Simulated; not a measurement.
Reactions of C$_{3}$H$_{4}$O (`OC1=CC1`).

Program: an electronic-structure code. Geometries: PBE0-D4/def2-TZVP. ΔE: electronic, gas phase. CBS: MP2 limit from def2 TZ/QZ plus the TZ coupled-cluster correction, frozen cores. This one scheme is used for every species, atoms too. Functionals use def2-TZVPP. Open shells (•) are unrestricted, without spin–orbit coupling. Spin–orbit coupling would lower the free atoms: a little for C, O. One conformer a species, not always the lowest.

```
                                     reaction  MP2/CBS(def2) (eV)  r2SCAN-D4 (eV)
              `OC1=CC1` + H₂ → `C1=CC1` + H₂O               -0.92           -0.72
                          `OC1=CC1` → `C#COC`                0.04            0.13
                 `OC1=CC1` → 3 C• + 4 H• + O•               34.88           34.22
                        `OC1=CC1` → `CC1=CO1`                1.32            0.95
                        `OC1=CC1` → `C=C1CO1`               -0.45           -0.60
                        `OC1=CC1` → `OC1C=C1`               -0.07            0.02
                         `OC1=CC1` → `C=C=CO`               -0.65           -0.78
                          `OC1=CC1` → `C#CCO`               -0.65           -0.44
`OC1=CC1` + `O[SiH3]` → `[SiH3]OC1=CC1` + H₂O               -0.03            0.06
                         `OC1=CC1` → `CC=C=O`               -1.79           -1.92
```

Give the CCSD(T)/CBS values in the same order. (An estimate is asked.)

The program gave: -0.93, 0.00, 33.92, 1.05, -0.52, -0.07, -0.80, -0.68, -0.01, -1.82 eV.

Largest T1 diagnostic: 0.029, for `CC1=CO1`, so its coupled-cluster energy is less sure.

Wall-clock times of runs on species here (2 to 11 atoms): PBE0-D4/def2-TZVPP single point (13 runs), 0.05 to 7 s each; r2SCAN-D4/def2-TZVPP single point (13 runs), 0.2 to 8.5 s each; CCSD(T)/def2-TZVPP single point (13 runs), 0.1 s to 2 min each; PBE0-D4/def2-TZVP vibrational analysis (11 runs), 0.15 s to 1.7 min each. They ran on 2 to 4 threads of various AMD EPYC, Arm Neoverse and Intel Xeon processors (where recorded). Some hosts were shared, and the program was a development build.
